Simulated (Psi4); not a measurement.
Here is a job for Psi4.
```
memory 2 GB

molecule mol {
0 2
  C     0.050778    0.585589    0.011343
  O     0.065822   -0.594113   -0.013409
  H    -0.831242    1.239366    0.039217
}

set basis cc-pvdz
set reference uks

energy('r2scan')
print_variables()
```

Q: Predict the total energy from R2SCAN/cc-pVDZ (Psi4).

A: -113.7996 Eh

Q: Give the nuclear repulsion energy at this geometry.

A: 26.4891 Eh

The total energy belongs to the state on which the SCF converged, which isn't shown to be the lowest. The nuclear repulsion energy depends only on the nuclear charges and positions, not on the functional, basis or electronic state.
